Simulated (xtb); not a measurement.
C7H15O, charge +1, triplet, at a GFN2-xTB geometry of the parent state (a higher spin typed on purpose: for a closed-shell molecule this is an excited state); GFN2-xTB (xtb).

Input for xtb:
```
$ xtb mol.xyz --gfn 2 --chrg 1 --uhf 2 --json

# file mol.xyz
23

C      4.00968992    -0.06470166     0.26845825
C      2.66327073    -0.42925903    -0.34447779
C      1.51989346     0.22483959     0.43490336
C      0.17478148    -0.13893378    -0.18559280
C     -0.98838738     0.52570477     0.62496721
C     -2.22024204     0.15964867    -0.06346023
C     -2.94335921    -1.06716060     0.27031819
O     -2.68391435     0.84801911    -1.03355735
H      4.16533168     1.01092404     0.24800057
H      4.81065858    -0.53697897    -0.29326076
H      4.06884274    -0.40312467     1.29966351
H      2.53960688    -1.51335776    -0.33379541
H      2.63477745    -0.09805491    -1.38400101
H      1.65516572     1.30755205     0.42788187
H      1.55273665    -0.11199803     1.47186014
H      0.05074078    -1.22183028    -0.17864887
H      0.14811183     0.20060750    -1.22254534
H     -0.81838849     1.60434754     0.63354542
H     -0.95460577     0.13699382     1.64154938
H     -3.57564966    -1.39507534    -0.55279984
H     -3.60083488    -0.85200672     1.12007700
H     -2.27368317    -1.85917911     0.59940602
H     -2.22537731     1.68620017    -1.23917103
```

The log (banner, timings and long lists left out):

```
   ID    Z sym.   atoms
    1    6 C      1-7
    2    8 O      8
    3    1 H      9-23

           -------------------------------------------------
          |                Calculation Setup                |
           -------------------------------------------------

           -------------------------------------------------
          |                 G F N 2 - x T B                 |
           -------------------------------------------------

          ...................................................
          :                      SETUP                      :
          :.................................................:
          :  # basis functions                  47          :
          :  # atomic orbitals                  47          :
          :  # shells                           31          :
          :  # electrons                        48          :
          :  max. iterations                   250          :
          :  Hamiltonian                  GFN2-xTB          :
          :  restarted?                      false          :
          :  GBSA solvation                  false          :
          :  PC potential                    false          :
          :  electronic temp.          300.0000000     K    :
          :  accuracy                    1.0000000          :
          :  -> integral cutoff          0.2500000E+02      :
          :  -> integral neglect         0.1000000E-07      :
          :  -> SCF convergence          0.1000000E-05 Eh   :
          :  -> wf. convergence          0.1000000E-03 e    :
          :  Broyden damping             0.4000000          :
          :  net charge                          1          :
          :  unpaired electrons                  2          :
          ...................................................

 iter      E             dE          RMSdq      gap      omega  full diag
   1    -26.4466548 -0.264467E+02  0.279E+00    7.91       0.0  T
   2    -26.4241207  0.225341E-01  0.187E+00    8.07       1.0  T
   3    -26.4066478  0.174729E-01  0.166E+00    7.01       1.0  T
   4    -26.4629781 -0.563303E-01  0.967E-01    8.15       1.0  T
   5    -26.4636064 -0.628296E-03  0.827E-01    7.68       1.0  T
   6    -26.4729142 -0.930782E-02  0.483E-01    7.99       1.0  T
   7    -26.4661640  0.675022E-02  0.656E-01    7.81       1.0  T
   8    -26.4847539 -0.185900E-01  0.352E-01    7.91       1.0  T
   9    -26.4889920 -0.423810E-02  0.952E-02    7.94       1.0  T
  10    -26.4886667  0.325275E-03  0.920E-02    7.95       1.0  T
  11    -26.4891228 -0.456059E-03  0.325E-02    7.95       1.0  T
  12    -26.4889808  0.141998E-03  0.645E-02    7.94       1.0  T
  13    -26.4891475 -0.166657E-03  0.754E-03    7.94       2.8  T
  14    -26.4891502 -0.274247E-05  0.657E-03    7.94       3.2  T
  15    -26.4891505 -0.345743E-06  0.116E-03    7.94      17.9  T
  16    -26.4891506 -0.167370E-07  0.170E-04    7.94     122.4  T
  17    -26.4891506 -0.216826E-09  0.924E-05    7.94     225.7  T

   *** convergence criteria satisfied after 17 iterations ***

 transition dipole moment (au) for excitation:          24          25
     X       Y       Z
  -0.5027   0.0467  -0.0398  total (au/Debye):    0.506   1.287
 dE (eV)             :    5.139
 oscillator strength :  0.45662E-01

         :::::::::::::::::::::::::::::::::::::::::::::::::::::
         ::                     SUMMARY                     ::
         :::::::::::::::::::::::::::::::::::::::::::::::::::::
         :: total energy             -26.122858225304 Eh    ::
         :: gradient norm              0.116612512041 Eh/a0 ::
         :: HOMO-LUMO gap              7.939161873614 eV    ::
         ::.................................................::
         :: SCC energy               -26.489161888864 Eh    ::
         :: -> isotropic ES            0.086547190155 Eh    ::
         :: -> anisotropic ES         -0.007097014705 Eh    ::
[...]
     6   6 C        2.826     0.100    25.769     8.318
     7   6 C        3.756    -0.116    22.771     6.804
     8   8 O        1.661    -0.306    19.118     5.903
     9   1 H        0.925     0.099     1.794     2.094
    10   1 H        0.925     0.115     1.650     2.009
    11   1 H        0.925     0.099     1.798     2.097
    12   1 H        0.924     0.107     1.725     2.054
    13   1 H        0.924     0.105     1.737     2.061
    14   1 H        0.924     0.092     1.861     2.133
    15   1 H        0.924     0.095     1.828     2.114
    16   1 H        0.925     0.081     1.972     2.196
    17   1 H        0.924     0.074     2.041     2.234
    18   1 H        0.924     0.082     1.962     2.191
    19   1 H        0.925     0.085     1.933     2.174
    20   1 H        0.925     0.136     1.489     1.908
    21   1 H        0.924     0.092     1.857     2.131
    22   1 H        0.925     0.081     1.969     2.195
    23   1 H        0.803     0.336     0.621     1.238

 Mol. C6AA /au·bohr⁶  :       3272.142200
 Mol. C8AA /au·bohr⁸  :      70979.516966
 Mol. α(0) /au        :         85.160649

Wiberg/Mayer (AO) data.
largest (>0.10) Wiberg bond orders for each atom

 ---------------------------------------------------------------------------
     #   Z sym  total        # sym  WBO       # sym  WBO       # sym  WBO
 ---------------------------------------------------------------------------
     1   6 C    3.874 --     2 C    1.025    11 H    0.943     9 H    0.941
                            10 H    0.914
     2   6 C    3.868 --     1 C    1.025     3 C    0.961    13 H    0.916
                            12 H    0.915
     3   6 C    3.888 --     4 C    0.962     2 C    0.961    14 H    0.936
                            15 H    0.935
     4   6 C    3.934 --     3 C    0.962    17 H    0.962    16 H    0.958
                             5 C    0.939
     5   6 C    3.879 --    19 H    0.964    18 H    0.946     4 C    0.939
                             6 C    0.926
     6   6 C    3.334 --     8 O    1.258     7 C    1.005     5 C    0.926
     7   6 C    3.893 --     6 C    1.005    22 H    0.967    21 H    0.942
                            20 H    0.895
     8   8 O    2.210 --     6 C    1.258    23 H    0.846
     9   1 H    0.957 --     1 C    0.941
    10   1 H    0.931 --     1 C    0.914
    11   1 H    0.958 --     1 C    0.943
    12   1 H    0.938 --     2 C    0.915
    13   1 H    0.939 --     2 C    0.916
    14   1 H    0.959 --     3 C    0.936
    15   1 H    0.957 --     3 C    0.935
    16   1 H    0.980 --     4 C    0.958
    17   1 H    0.982 --     4 C    0.962
    18   1 H    0.982 --     5 C    0.946
    19   1 H    0.990 --     5 C    0.964
    20   1 H    0.932 --     7 C    0.895
    21   1 H    0.989 --     7 C    0.942
    22   1 H    0.992 --     7 C    0.967
    23   1 H    0.878 --     8 O    0.846
 ---------------------------------------------------------------------------

Topologies differ in total number of bonds
Writing topology from bond orders to xtbtopo.mol

molecular dipole:
                 x           y           z       tot (Debye)
 q only:        1.160       0.036       0.149
   full:        1.332       0.197       0.179       3.452
molecular quadrupole (traceless):
                xx          xy          yy          xz          yz          zz
 q only:       22.101       0.145      -8.996      -0.137      -1.669     -13.105
  q+dip:       18.546      -0.085      -6.308      -1.018      -2.462     -12.238
   full:       19.553      -0.190      -6.884      -0.967      -2.303     -12.669

           -------------------------------------------------
          | TOTAL ENERGY              -26.122858225304 Eh   |
          | GRADIENT NORM               0.116612512041 Eh/α |
          | HOMO-LUMO GAP               7.939161873614 eV   |
           -------------------------------------------------

normal termination of xtb
```
